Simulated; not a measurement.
Results of a calculation; reference values are marked as such.
Species: the boron ion B2+. Configuration: 1s1.5 2s1 3d0.5 (fractional occupations, a model configuration).

Level of theory: scalar-relativistic Kohn-Sham, LDA (Slater exchange, Perdew-Wang correlation), spin-polarised, spherical densities, point nucleus; open shells are filled with parallel spins first (a radial shooting solver on a logarithmic mesh with Libxc functionals).

Energy parts (Ry):
total: -38.55537
kinetic: 38.38431
electron-nucleus: -82.95042
Hartree: 10.69196
exchange-correlation: -4.68123

Orbitals (lengths in bohr, moments of r in powers of bohr; r(max) is where P^2 peaks):
orbital  occ.  eigenvalue (Ry)   <r^2>  r(max)
1s up       1        -17.65858  0.1361  0.2063
1s down   0.5        -16.95540  0.1398  0.2088
2s up       1         -2.83839   2.628   1.259
2s down     0         -2.47741   2.846   1.284
3d up     0.5         -0.76893   13.77   2.912
3d down     0         -0.64890   18.02   3.380

The highest occupied level is 3d up at -10.462 eV. The configuration is held as typed, so some empty levels lie below it. Summed over all electrons, <r^2> = 9.720 bohr^2, which gives a Langevin (diamagnetic) susceptibility term of -7.7 x 10^-6 cm^3/mol. Spin moment in Bohr magnetons: 2.

The calculation behind this took 0.08 s on one thread of Arm Neoverse N1. The host was shared with other jobs.
